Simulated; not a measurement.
# Nudged elastic band run: FH10NOSiW

Input file:

```yaml
crystal:
  periodic: [false, false, false]
  atoms:
    - { symbol: W, position_ang: [0.039565, 0.25947, 0.183676] }
    - { symbol: O, position_ang: [-0.248829, 0.035058, 2.065765] }
    - { symbol: H, position_ang: [-0.796152, -0.678931, 2.437579] }
    - { symbol: H, position_ang: [1.325622, -0.746662, -0.336141] }
    - { symbol: F, position_ang: [-0.375874, 1.779297, -0.931986] }
    - { symbol: H, position_ang: [-1.572448, -0.221845, -0.049648] }
    - { symbol: H, position_ang: [-0.359651, -1.385397, 0.261841] }
    - { symbol: H, position_ang: [-0.427841, -0.546464, -1.226897] }
    - { symbol: "N", position_ang: [1.703266, 1.762648, 0.97066] }
    - { symbol: H, position_ang: [2.62679, 1.45885, 0.62732] }
    - { symbol: Si, position_ang: [1.407821, 3.522481, 0.604443] }
    - { symbol: H, position_ang: [1.667974, 3.739904, -0.84947] }
    - { symbol: H, position_ang: [0.010654, 3.844422, 1.025253] }
    - { symbol: H, position_ang: [2.375637, 4.339681, 1.41815] }
    - { symbol: H, position_ang: [1.707266, 1.580185, 1.987354] }
basis:
  gaussian: { orbitals: def2-SVP }
hamiltonian:
  xc: pbe
neb:
  order_check: false
  images: 7
  f_tol: 0.05
  max_iterations: 60
  final_atoms:
    - { symbol: W, position_ang: [0.16459641, 0.44839523, -0.03393446] }
    - { symbol: O, position_ang: [-0.38865227, 0.33299939, 2.33281058] }
    - { symbol: H, position_ang: [-1.35902857, 0.45631279, 2.24072693] }
    - { symbol: H, position_ang: [1.34595898, -0.66942359, 0.42979611] }
    - { symbol: F, position_ang: [-1.75029551, 0.70981012, 0.2042476] }
    - { symbol: H, position_ang: [-0.24760258, -1.17464876, 0.1476341] }
    - { symbol: H, position_ang: [0.76739271, -0.54335642, -1.26099695] }
    - { symbol: H, position_ang: [0.19624954, 1.04789416, -1.64107897] }
    - { symbol: "N", position_ang: [1.72899872, 1.47943618, 0.57189571] }
    - { symbol: H, position_ang: [2.57599908, 1.12508955, 1.02849578] }
    - { symbol: Si, position_ang: [1.59495094, 3.23877453, 0.36832428] }
    - { symbol: H, position_ang: [0.19283251, 3.45290563, -0.14311068] }
    - { symbol: H, position_ang: [1.74545562, 3.96014792, 1.68371493] }
    - { symbol: H, position_ang: [2.59471459, 3.78982245, -0.60817034] }
    - { symbol: H, position_ang: [-0.07777017, 1.08853782, 2.86754437] }
  initial_path:
    images:
      - { positions_ang: [[0.039565, 0.25947, 0.183676], [-0.248829, 0.035058, 2.065765], [-0.796152, -0.678931, 2.437579], [1.325622, -0.746662, -0.336141], [-0.375874, 1.779297, -0.931986], [-1.572448, -0.221845, -0.049648], [-0.359651, -1.385397, 0.261841], [-0.427841, -0.546464, -1.226897], [1.703266, 1.762648, 0.97066], [2.62679, 1.45885, 0.62732], [1.407821, 3.522481, 0.604443], [1.667974, 3.739904, -0.84947], [0.010654, 3.844422, 1.025253], [2.375637, 4.339681, 1.41815], [1.707266, 1.580185, 1.987354]] }
      - { positions_ang: [[0.02313986, 0.19878586, 0.13566622], [-0.18244987, 0.02118595, 2.11955745], [-0.81958814, -0.58315071, 2.48584078], [1.41757179, -0.56121793, -0.26232567], [-0.28248598, 1.80105866, -0.69368517], [-1.61575906, -0.1567956, -0.03119764], [-0.28180719, -1.46477379, 0.18741451], [-0.33545565, -0.39868631, -1.3521317], [1.67059193, 1.72547373, 0.91259267], [2.57469326, 1.41851801, 0.79384213], [1.39158229, 3.48648295, 0.54240853], [1.51043399, 3.68846315, -0.90282737], [0.06791391, 3.86073768, 1.05683947], [2.42334305, 4.28204099, 1.23198207], [1.5220758, 1.42457436, 1.96392272]] }
      - { positions_ang: [[0.00671473, 0.13810172, 0.08765644], [-0.11607075, 0.0073139, 2.17334991], [-0.84302428, -0.48737042, 2.53410256], [1.50952158, -0.37577386, -0.18851035], [-0.18909796, 1.82282032, -0.45538434], [-1.65907013, -0.0917462, -0.01274728], [-0.20396339, -1.54415058, 0.11298802], [-0.24307029, -0.25090863, -1.47736641], [1.63791786, 1.68829945, 0.85452535], [2.52259652, 1.37818602, 0.96036426], [1.37534359, 3.45048491, 0.48037405], [1.35289398, 3.6370223, -0.95618474], [0.12517381, 3.87705337, 1.08842594], [2.4710491, 4.22440097, 1.04581414], [1.33688561, 1.26896372, 1.94049145]] }
      - { positions_ang: [[-0.00971041, 0.07741758, 0.03964665], [-0.04969162, -0.00655815, 2.22714236], [-0.86646042, -0.39159012, 2.58236434], [1.60147138, -0.19032979, -0.11469502], [-0.09570994, 1.84458198, -0.2170835], [-1.70238119, -0.0266968, 0.00570308], [-0.12611958, -1.62352737, 0.03856153], [-0.15068494, -0.10313094, -1.60260111], [1.6052438, 1.65112518, 0.79645802], [2.47049978, 1.33785403, 1.1268864], [1.35910488, 3.41448686, 0.41833958], [1.19535397, 3.58558145, -1.00954211], [0.18243372, 3.89336905, 1.12001241], [2.51875515, 4.16676096, 0.85964621], [1.15169541, 1.11335307, 1.91706017]] }
      - { positions_ang: [[-0.02613554, 0.01673344, -0.00836313], [0.01668751, -0.0204302, 2.28093481], [-0.88989656, -0.29580983, 2.63062612], [1.69342117, -0.00488572, -0.0408797], [-0.00232192, 1.86634365, 0.02121733], [-1.74569225, 0.0383526, 0.02415344], [-0.04827578, -1.70290415, -0.03586496], [-0.05829958, 0.04464674, -1.72783581], [1.57256973, 1.6139509, 0.73839069], [2.41840304, 1.29752204, 1.29340853], [1.34286618, 3.37848882, 0.35630511], [1.03781395, 3.5341406, -1.06289948], [0.23969363, 3.90968473, 1.15159888], [2.56646121, 4.10912095, 0.67347827], [0.96650522, 0.95774243, 1.89362889]] }
      - { positions_ang: [[0.02154745, 0.12464889, -0.01475596], [-0.08464743, 0.0679272, 2.29390375], [-1.00717956, -0.10777917, 2.53315132], [1.60655562, -0.17102019, 0.07678926], [-0.43931531, 1.57721026, 0.0669749], [-1.37116984, -0.26489774, 0.05502361], [0.15564134, -1.41301722, -0.34214795], [0.0053377, 0.2954586, -1.7061466], [1.61167698, 1.58032222, 0.69676695], [2.45780205, 1.25441392, 1.22718034], [1.40588737, 3.34356025, 0.3593099], [0.82656859, 3.51383186, -0.83295228], [0.61613413, 3.92230053, 1.28462789], [2.57352455, 4.02929632, 0.35306612], [0.70543637, 0.99044128, 2.13710776]] }
      - { positions_ang: [[0.06923044, 0.23256434, -0.02114879], [-0.18598238, 0.15628459, 2.30687269], [-1.12446256, 0.08025148, 2.43567652], [1.51969007, -0.33715466, 0.19445821], [-0.87630871, 1.28807688, 0.11273247], [-0.99664742, -0.56814808, 0.08589377], [0.35955847, -1.12313029, -0.64843095], [0.06897498, 0.54627045, -1.68445739], [1.65078423, 1.54669354, 0.6551432], [2.49720106, 1.2113058, 1.16095215], [1.46890856, 3.30863167, 0.3623147], [0.61532323, 3.49352312, -0.60300508], [0.99257462, 3.93491633, 1.4176569], [2.5805879, 3.9494717, 0.03265397], [0.44436753, 1.02314013, 2.38058663]] }
      - { positions_ang: [[0.11691342, 0.34047978, -0.02754163], [-0.28731732, 0.24464199, 2.31984164], [-1.24174557, 0.26828214, 2.33820173], [1.43282453, -0.50328912, 0.31212716], [-1.31330211, 0.9989435, 0.15849004], [-0.622125, -0.87139842, 0.11676394], [0.56347559, -0.83324335, -0.95471395], [0.13261226, 0.79708231, -1.66276818], [1.68989148, 1.51306486, 0.61351945], [2.53660007, 1.16819768, 1.09472397], [1.53192975, 3.2737031, 0.36531949], [0.40407787, 3.47321437, -0.37305788], [1.36901512, 3.94753212, 1.55068592], [2.58765124, 3.86964707, -0.28775818], [0.18329868, 1.05583897, 2.6240655]] }
      - { positions_ang: [[0.16459641, 0.44839523, -0.03393446], [-0.38865227, 0.33299939, 2.33281058], [-1.35902857, 0.45631279, 2.24072693], [1.34595898, -0.66942359, 0.42979611], [-1.75029551, 0.70981012, 0.2042476], [-0.24760258, -1.17464876, 0.1476341], [0.76739271, -0.54335642, -1.26099695], [0.19624954, 1.04789416, -1.64107897], [1.72899872, 1.47943618, 0.57189571], [2.57599908, 1.12508955, 1.02849578], [1.59495094, 3.23877453, 0.36832428], [0.19283251, 3.45290563, -0.14311068], [1.74545562, 3.96014792, 1.68371493], [2.59471459, 3.78982245, -0.60817034], [-0.07777017, 1.08853782, 2.86754437]] }
```

Run as:

```bash
$ dft run input.yaml --threads 4 --pin off --max-ram 5120MiB --backend cpu --events-out ev --progress --plain --runs-dir out
```

Output, in part (warnings, iteration lines):

```
NEB end point (image 0): max|allowed force component| = 1.647e-2 eV/Å (the criterion of neb.relax_end_points is 1.000e-2)
NEB end point (image 8): max|allowed force component| = 2.223e-2 eV/Å (the criterion of neb.relax_end_points is 1.000e-2)
NEB iter   1: max|band force component| = 3.971e1 eV/Å  barrier→ = 15.7118 eV  barrier← = 15.1700 eV  Δτ_max = 0.2000 Å  (435 SCF iters)
NEB iter   2: max|band force component| = 1.063e1 eV/Å  barrier→ = 5.6505 eV  barrier← = 5.1087 eV  Δτ_max = 0.2000 Å  (298 SCF iters)
NEB iter   3: max|band force component| = 5.399e0 eV/Å  barrier→ = 3.7658 eV  barrier← = 3.2240 eV  Δτ_max = 0.2000 Å  (277 SCF iters)
NEB iter   4: max|band force component| = 2.056e0 eV/Å  barrier→ = 2.6872 eV  barrier← = 2.1454 eV  Δτ_max = 0.2000 Å  (273 SCF iters)
NEB iter   5: max|band force component| = 1.350e0 eV/Å  barrier→ = 2.2614 eV  barrier← = 1.7196 eV  Δτ_max = 0.1998 Å  (270 SCF iters)
NEB iter   6: max|band force component| = 1.467e0 eV/Å  barrier→ = 1.9628 eV  barrier← = 1.4210 eV  Δτ_max = 0.1005 Å  (256 SCF iters)
NEB iter   7: max|band force component| = 1.283e0 eV/Å  barrier→ = 1.6682 eV  barrier← = 1.1264 eV  Δτ_max = 0.1003 Å  (245 SCF iters)
NEB iter   8: max|band force component| = 1.280e0 eV/Å  barrier→ = 1.5331 eV  barrier← = 0.9913 eV  Δτ_max = 0.1002 Å  (243 SCF iters)
NEB iter   9: max|band force component| = 6.771e-1 eV/Å  barrier→ = 1.4434 eV  barrier← = 0.9016 eV  Δτ_max = 0.2000 Å  (249 SCF iters)
NEB iter  10: max|band force component| = 7.198e-1 eV/Å  barrier→ = 1.3784 eV  barrier← = 0.8366 eV  Δτ_max = 0.1010 Å  (248 SCF iters)
NEB iter  11: max|band force component| = 4.810e-1 eV/Å  barrier→ = 1.3141 eV  barrier← = 0.7723 eV  CI = image 4  Δτ_max = 0.1010 Å  (248 SCF iters)
NEB iter  12: max|band force component| = 4.838e-1 eV/Å  barrier→ = 1.3505 eV  barrier← = 0.8087 eV  CI = image 4  Δτ_max = 0.1004 Å  (252 SCF iters)
NEB iter  13: max|band force component| = 3.618e-1 eV/Å  barrier→ = 1.3841 eV  barrier← = 0.8423 eV  CI = image 4  Δτ_max = 0.1004 Å  (241 SCF iters)
NEB iter  14: max|band force component| = 2.652e-1 eV/Å  barrier→ = 1.4176 eV  barrier← = 0.8758 eV  CI = image 4  Δτ_max = 0.1007 Å  (249 SCF iters)
NEB iter  15: max|band force component| = 6.300e-1 eV/Å  barrier→ = 1.4324 eV  barrier← = 0.8906 eV  CI = image 4  Δτ_max = 0.0503 Å  (236 SCF iters)
NEB iter  16: max|band force component| = 3.297e-1 eV/Å  barrier→ = 1.4266 eV  barrier← = 0.8848 eV  CI = image 4  Δτ_max = 0.1000 Å  (231 SCF iters)
NEB iter  17: max|band force component| = 3.096e-1 eV/Å  barrier→ = 1.4205 eV  barrier← = 0.8787 eV  CI = image 4  Δτ_max = 0.1002 Å  (235 SCF iters)
NEB iter  18: max|band force component| = 2.806e-1 eV/Å  barrier→ = 1.4119 eV  barrier← = 0.8701 eV  CI = image 4  Δτ_max = 0.1006 Å  (229 SCF iters)
NEB iter  19: max|band force component| = 3.765e-1 eV/Å  barrier→ = 1.4022 eV  barrier← = 0.8604 eV  CI = image 4  Δτ_max = 0.0501 Å  (228 SCF iters)
NEB iter  20: max|band force component| = 3.437e-1 eV/Å  barrier→ = 1.3937 eV  barrier← = 0.8519 eV  CI = image 4  Δτ_max = 0.0501 Å  (227 SCF iters)
NEB iter  21: max|band force component| = 2.688e-1 eV/Å  barrier→ = 1.3861 eV  barrier← = 0.8443 eV  CI = image 4  Δτ_max = 0.0503 Å  (230 SCF iters)
NEB iter  22: max|band force component| = 1.572e-1 eV/Å  barrier→ = 1.3775 eV  barrier← = 0.8357 eV  CI = image 4  Δτ_max = 0.0998 Å  (227 SCF iters)
NEB iter  23: max|band force component| = 1.531e-1 eV/Å  barrier→ = 1.3616 eV  barrier← = 0.8198 eV  CI = image 4  Δτ_max = 0.0499 Å  (225 SCF iters)
NEB iter  24: max|band force component| = 1.448e-1 eV/Å  barrier→ = 1.3522 eV  barrier← = 0.8104 eV  CI = image 4  Δτ_max = 0.0505 Å  (230 SCF iters)
NEB iter  25: max|band force component| = 1.507e-1 eV/Å  barrier→ = 1.3430 eV  barrier← = 0.8012 eV  CI = image 4  Δτ_max = 0.0506 Å  (230 SCF iters)
NEB iter  26: max|band force component| = 1.597e-1 eV/Å  barrier→ = 1.3344 eV  barrier← = 0.7926 eV  CI = image 4  Δτ_max = 0.0500 Å  (226 SCF iters)
NEB iter  27: max|band force component| = 1.641e-1 eV/Å  barrier→ = 1.3265 eV  barrier← = 0.7847 eV  CI = image 4  Δτ_max = 0.0502 Å  (226 SCF iters)
NEB iter  28: max|band force component| = 1.638e-1 eV/Å  barrier→ = 1.3197 eV  barrier← = 0.7779 eV  CI = image 4  Δτ_max = 0.0502 Å  (225 SCF iters)
NEB iter  29: max|band force component| = 1.560e-1 eV/Å  barrier→ = 1.3139 eV  barrier← = 0.7721 eV  CI = image 4  Δτ_max = 0.0502 Å  (227 SCF iters)
NEB iter  30: max|band force component| = 1.532e-1 eV/Å  barrier→ = 1.3089 eV  barrier← = 0.7671 eV  CI = image 4  Δτ_max = 0.0501 Å  (228 SCF iters)
NEB iter  31: max|band force component| = 1.357e-1 eV/Å  barrier→ = 1.3047 eV  barrier← = 0.7629 eV  CI = image 4  Δτ_max = 0.0500 Å  (229 SCF iters)
NEB iter  32: max|band force component| = 1.445e-1 eV/Å  barrier→ = 1.3010 eV  barrier← = 0.7592 eV  CI = image 4  Δτ_max = 0.0501 Å  (229 SCF iters)
NEB iter  33: max|band force component| = 1.504e-1 eV/Å  barrier→ = 1.2978 eV  barrier← = 0.7560 eV  CI = image 4  Δτ_max = 0.0502 Å  (230 SCF iters)
NEB iter  34: max|band force component| = 1.555e-1 eV/Å  barrier→ = 1.2951 eV  barrier← = 0.7533 eV  CI = image 4  Δτ_max = 0.0502 Å  (228 SCF iters)
NEB iter  35: max|band force component| = 1.572e-1 eV/Å  barrier→ = 1.2927 eV  barrier← = 0.7509 eV  CI = image 4  Δτ_max = 0.0502 Å  (228 SCF iters)
NEB iter  36: max|band force component| = 1.563e-1 eV/Å  barrier→ = 1.2905 eV  barrier← = 0.7487 eV  CI = image 4  Δτ_max = 0.0501 Å  (226 SCF iters)
NEB iter  37: max|band force component| = 1.566e-1 eV/Å  barrier→ = 1.2884 eV  barrier← = 0.7466 eV  CI = image 4  Δτ_max = 0.0500 Å  (229 SCF iters)
NEB iter  38: max|band force component| = 1.722e-1 eV/Å  barrier→ = 1.2865 eV  barrier← = 0.7447 eV  CI = image 4  Δτ_max = 0.0501 Å  (230 SCF iters)
NEB iter  39: max|band force component| = 1.860e-1 eV/Å  barrier→ = 1.2848 eV  barrier← = 0.7430 eV  CI = image 4  Δτ_max = 0.0500 Å  (229 SCF iters)
NEB iter  40: max|band force component| = 1.890e-1 eV/Å  barrier→ = 1.2831 eV  barrier← = 0.7413 eV  CI = image 4  Δτ_max = 0.0999 Å  (228 SCF iters)
NEB iter  41: max|band force component| = 1.333e-1 eV/Å  barrier→ = 1.2814 eV  barrier← = 0.7396 eV  CI = image 4  Δτ_max = 0.1477 Å  (228 SCF iters)
NEB iter  42: max|band force component| = 1.293e-1 eV/Å  barrier→ = 1.2800 eV  barrier← = 0.7382 eV  CI = image 4  Δτ_max = 0.1510 Å  (225 SCF iters)
NEB iter  43: max|band force component| = 1.872e-1 eV/Å  barrier→ = 1.2786 eV  barrier← = 0.7368 eV  CI = image 4  Δτ_max = 0.0760 Å  (227 SCF iters)
NEB iter  44: max|band force component| = 1.817e-1 eV/Å  barrier→ = 1.2771 eV  barrier← = 0.7353 eV  CI = image 4  Δτ_max = 0.0760 Å  (232 SCF iters)
NEB iter  45: max|band force component| = 1.384e-1 eV/Å  barrier→ = 1.2759 eV  barrier← = 0.7341 eV  CI = image 4  Δτ_max = 0.0760 Å  (232 SCF iters)
NEB iter  46: max|band force component| = 9.244e-2 eV/Å  barrier→ = 1.2749 eV  barrier← = 0.7331 eV  CI = image 4  Δτ_max = 0.0759 Å  (230 SCF iters)
NEB iter  47: max|band force component| = 8.697e-2 eV/Å  barrier→ = 1.2741 eV  barrier← = 0.7323 eV  CI = image 4  Δτ_max = 0.0760 Å  (226 SCF iters)
NEB iter  48: max|band force component| = 6.561e-2 eV/Å  barrier→ = 1.2733 eV  barrier← = 0.7315 eV  CI = image 4  Δτ_max = 0.0765 Å  (228 SCF iters)
NEB iter  49: max|band force component| = 8.595e-2 eV/Å  barrier→ = 1.2725 eV  barrier← = 0.7307 eV  CI = image 4  Δτ_max = 0.0380 Å  (229 SCF iters)
NEB iter  50: max|band force component| = 1.059e-1 eV/Å  barrier→ = 1.2721 eV  barrier← = 0.7303 eV  CI = image 4  Δτ_max = 0.0190 Å  (231 SCF iters)
NEB iter  51: max|band force component| = 9.932e-2 eV/Å  barrier→ = 1.2719 eV  barrier← = 0.7301 eV  CI = image 4  Δτ_max = 0.0190 Å  (230 SCF iters)
NEB iter  52: max|band force component| = 6.900e-2 eV/Å  barrier→ = 1.2717 eV  barrier← = 0.7299 eV  CI = image 4  Δτ_max = 0.0190 Å  (234 SCF iters)
NEB iter  53: max|band force component| = 5.665e-2 eV/Å  barrier→ = 1.2716 eV  barrier← = 0.7298 eV  CI = image 4  Δτ_max = 0.0380 Å  (231 SCF iters)
NEB iter  54: max|band force component| = 5.646e-2 eV/Å  barrier→ = 1.2715 eV  barrier← = 0.7297 eV  CI = image 4  Δτ_max = 0.0380 Å  (225 SCF iters)
NEB iter  55: max|band force component| = 5.797e-2 eV/Å  barrier→ = 1.2715 eV  barrier← = 0.7297 eV  CI = image 4  Δτ_max = 0.0380 Å  (229 SCF iters)
NEB iter  56: max|band force component| = 5.516e-2 eV/Å  barrier→ = 1.2714 eV  barrier← = 0.7296 eV  CI = image 4  Δτ_max = 0.0380 Å  (235 SCF iters)
NEB iter  57: max|band force component| = 5.511e-2 eV/Å  barrier→ = 1.2714 eV  barrier← = 0.7296 eV  CI = image 4  Δτ_max = 0.0380 Å  (233 SCF iters)
NEB iter  58: max|band force component| = 7.745e-2 eV/Å  barrier→ = 1.2714 eV  barrier← = 0.7296 eV  CI = image 4  Δτ_max = 0.0190 Å  (231 SCF iters)
NEB iter  59: max|band force component| = 5.655e-2 eV/Å  barrier→ = 1.2713 eV  barrier← = 0.7295 eV  CI = image 4  Δτ_max = 0.0190 Å  (237 SCF iters)
NEB iter  60: max|band force component| = 5.517e-2 eV/Å  barrier→ = 1.2713 eV  barrier← = 0.7295 eV  CI = image 4  Δτ_max = 0.0190 Å  (228 SCF iters)
Error: NEB band did not converge after 60 iterations: max|band force component| = 5.52e-2 eV/Å (threshold 5.0e-2); raise `neb.max_iterations` in a new run, which can start from the last band evaluated (`neb.initial_path`, with `crystal.atoms` and `neb.final_atoms` set to its first and last images), …
```

It did not converge within its limit. The band didn't meet its force threshold, so its energies are provisional: the largest band force was still 0.06 eV/Å, and over the last iterations the top stayed at 1.27 eV. Neighbouring images lie up to 2.9 Å apart, so the band is torn or far too coarse. Inner images lie below an end point, which means an intermediate or an end that isn't the lowest structure nearby. The orbitals stay closed-shell, which can raise the energy where a bond breaks towards radicals; this wasn't checked here.

Final band (atoms are numbered from 1 in the order of the input):

```csv
image,path coordinate (Å),energy (kJ/mol),N9–H15 (Å),O2–H15 (Å)
0,0.00,0.0,1.03,2.49
1,1.85,26.7,1.03,2.15
2,3.70,30.1,1.04,2.01
3,5.55,31.4,1.04,1.91
4,7.40,122.7,1.24,1.28
5,10.34,58.7,2.93,0.98
6,13.28,49.9,3.77,0.98
7,16.22,62.3,2.87,0.98
8,19.16,52.3,2.95,0.98
```

The run took 14 min on 4 threads of Arm Neoverse V2, with other jobs on the host, peak memory 0.23 GiB.
